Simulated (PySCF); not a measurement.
Finite-field polarisability of N²⁺ (nitrogen, charge +2)

[He] 2s2 2p1, 2P determinant. Calculation: PySCF 2.14, in aug-cc-pVTZ (5s4p3d2f, 46 functions); no relativity, point nucleus. Frozen: 1s2. Energy changes in a uniform field (μhartree):

| axis | F (au) | HF | MP2 | CCSD | CCSD(T) |
| --- | --- | --- | --- | --- | --- |
| x | 0.0084 | -99.340 | -91.329 | -88.422 | -88.363 |
| x | 0.0168 | -397.334 | -365.383 | -353.715 | -353.475 |
| y | 0.009 | -100.650 | -95.364 | -91.624 | -91.577 |
| y | 0.018 | -402.564 | -381.449 | -366.494 | -366.307 |

By symmetry the remaining axis equals x.

Derive α along x at CCSD(T) from the two fields.

With ΔE = −αF²/2 − γF⁴/24, α = −(16 ΔE(F) − ΔE(2F))/(6F²) = 2.505 bohr³.

And the mean polarisability at each level?

The components xx, yy, zz at CCSD(T) are 2.505, 2.261, 2.505, the third axis being equal by symmetry to one of the two computed. Means: HF 2.706, MP2 2.511, CCSD 2.425, CCSD(T) 2.423 bohr³.

The PySCF run behind this took 5.2 s (wall time) on one thread of Arm Neoverse V2. The host was shared with other jobs. Work shared with other runs, such as the integrals, isn't counted.
